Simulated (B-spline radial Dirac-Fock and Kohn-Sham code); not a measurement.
**Atomic SCF run for Ds**

ΔSCF core binding energies without Breit or QED terms, calculated with an atomic code on a B-spline grid. Keys: rel is the Hamiltonian (dirac, or spin-free x2c and nr, where L3 and M5 stand for the whole 2p and 3d shells), method is hf or an exchange,correlation pair (spin-unpolarised, also for the hole states), nuc the nuclear model, radius_factor scales its radius, rmax is the box in bohr, h the logarithmic mesh step, order the B-spline order, points the quadrature points per cell, c_factor scales the speed of light, and damp, ndamp, maxit and tol steer the iteration. The run stops when the commutator error falls below 10·tol·max(1, Z/10), or the numerical noise floor, and the energy has settled to about 1e-8 Ha; the virial ratio is −V/T.

Input (task.json):

```json
{"items": [{"Z": 110, "q": 0, "cfg": [[1, 0, 2], [2, 0, 2], [2, 1, 6], [3, 0, 2], [3, 1, 6], [3, 2, 10], [4, 0, 2], [4, 1, 6], [4, 2, 10], [4, 3, 14], [5, 0, 2], [5, 1, 6], [5, 2, 10], [5, 3, 14], [6, 0, 2], [6, 1, 6], [6, 2, 9], [7, 0, 1]], "A": 282, "rrms": 6.0522, "do": "settings", "holes": ["K", "L3", "M5"],
  "settings": [{"rel": "dirac", "method": "lda,vwn", "nuc": "fermi", "radius_factor": 1.2, "rmax": 45.0, "h": 0.12, "order": 8, "points": 10, "c_factor": 1.0, "maxit": 60, "damp": 0.5, "ndamp": 3, "tol": 1e-08}]}]}
```

Command: `python xray2_run.py task.json out`

Ground-state iterations:

```
iter   energy (Ha)        error
   1   -45002.40674815  2.86e+00
   2   -45002.58054394  2.65e-01
   3   -45008.22713515  7.55e-02
   4   -45009.30104320  3.96e-02
   5   -45009.25419312  3.21e-02
   6   -45009.32750874  1.37e-02
   7   -45009.35890411  4.60e-03
   8   -45009.36344670  1.38e-04
   9   -45009.36344784  3.67e-05
  10   -45009.36344813  2.82e-06
  11   -45009.36344813  3.12e-07
```

The ground state converged in 11 iterations, with total energy -45009.36345 Ha, virial ratio 1.71821 and highest orbital energy -5.13 eV. ΔSCF binding energies: K (1s) 182827.9 eV, L3 (2p3/2) 26124.1 eV, M5 (3d5/2) 5850.0 eV.
